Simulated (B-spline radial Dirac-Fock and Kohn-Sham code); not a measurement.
**Compton profile of Pa¹⁰⁺**

System: the Pa¹⁰⁺ ion in the configuration 1s2 2s2 2p6 3s2 3p6 3d10 4s2 4p6 4d10 4f14 5s2 5p6 5d10 6s2 6p1.

Input file task.json (cfg lists n, l and occupation; rrms is the nuclear radius in fm):

```json
{"items": [{
  "Z": 91,
  "q": 10,
  "cfg": [[1, 0, 2], [2, 0, 2], [2, 1, 6], [3, 0, 2], [3, 1, 6], [3, 2, 10], [4, 0, 2], [4, 1, 6], [4, 2, 10], [4, 3, 14], [5, 0, 2], [5, 1, 6], [5, 2, 10], [6, 0, 2], [6, 1, 1]],
  "A": 231,
  "rrms": 5.6995,
  "do": ["scatter"],
  "s": [0.0, 0.06, 0.08, 0.09, 0.11, 0.13, 0.16, 0.19, 0.23, 0.27, 0.33, 0.39, 0.47, 0.57, 0.68, 0.82, 0.98, 1.18, 1.41, 1.69, 2.03, 2.44, 2.93],
  "pz": [0, 0.1, 0.2, 0.3, 0.4, 0.5, 0.6, 0.8, 1.0, 1.2, 1.4, 1.6, 1.8, 2.0, 2.5, 3.0, 4.0, 5.0, 7.0, 10.0, 15.0, 20.0, 30.0, 40.0, 60.0, 100.0],
  "hv_scatter": [2000, 5000, 8047.8, 10000, 20000, 30000, 100000, 500000]
}]}
```

Run with: `python xray_run.py task.json out`

Model: the impulse approximation on configuration-average Dirac-Fock orbitals. Program: a radial atomic solver. pz is in atomic units of momentum; subshell profiles are per electron, for a selection of subshells; open shells are spread over both j values by their weights.

```csv
pz,J total,J 3d3/2,J 3d5/2,J 4f5/2,J 6p3/2
0,6.976,0.0247,0.0255,0.0481,0.342
0.2,6.924,0.0247,0.0255,0.0481,0.341
0.3,6.860,0.0247,0.0255,0.0481,0.340
0.4,6.775,0.0247,0.0255,0.0481,0.337
0.5,6.672,0.0247,0.0255,0.0481,0.330
0.6,6.555,0.0247,0.0255,0.0481,0.319
0.8,6.298,0.0247,0.0255,0.0481,0.284
1,6.033,0.0247,0.0255,0.0481,0.233
1.2,5.784,0.0247,0.0255,0.0481,0.175
1.4,5.555,0.0247,0.0255,0.0481,0.121
1.6,5.343,0.0247,0.0255,0.0481,0.0797
1.8,5.137,0.0247,0.0255,0.0481,0.0526
2,4.926,0.0247,0.0255,0.0481,0.0382
2.5,4.356,0.0247,0.0255,0.0481,0.0312
3,3.771,0.0247,0.0255,0.0480,0.0286
4,2.882,0.0247,0.0255,0.0473,0.0113
5,2.398,0.0246,0.0254,0.0453,0.00381
7,1.780,0.0243,0.0251,0.0374,0.00288
10,1.069,0.0229,0.0234,0.0220,0.000645
15,0.5273,0.0173,0.0173,0.00645,0.000305
20,0.3019,0.0107,0.0103,0.00171,0.000125
30,0.1215,0.00301,0.00269,0.000135,2.18e-05
40,0.05825,0.000774,0.000641,1.48e-05,1.89e-05
60,0.01910,6.58e-05,4.75e-05,< 1e-6,5.56e-06
100,0.004482,1.68e-06,< 1e-6,< 1e-6,< 1e-6
```

J(0) = 6.976. The 6s1/2 subshell gives the largest part, 14 %.

Mean momentum ⟨p⟩ by subshell (a.u.): 1s1/2 109, 2s1/2 38.8, 2p1/2 50.3, 2p3/2 40.8, 3s1/2 19.2, 3p1/2 22.9, 3p3/2 20.0, 3d3/2 24.1, 3d5/2 23.2, 4s1/2 10.3, 4p1/2 11.6, 4p3/2 10.4, 4d3/2 11.7, 4d5/2 11.3, 4f5/2 12.3, 4f7/2 12.1, 5s1/2 5.09, 5p1/2 5.46, 5p3/2 4.94, 5d3/2 5.08, 5d5/2 4.92, 6s1/2 2.61, 6p1/2 2.73, 6p3/2 2.53.

Values without a named source are computed, but for edge energies of neutral atoms, which are taken from tables.
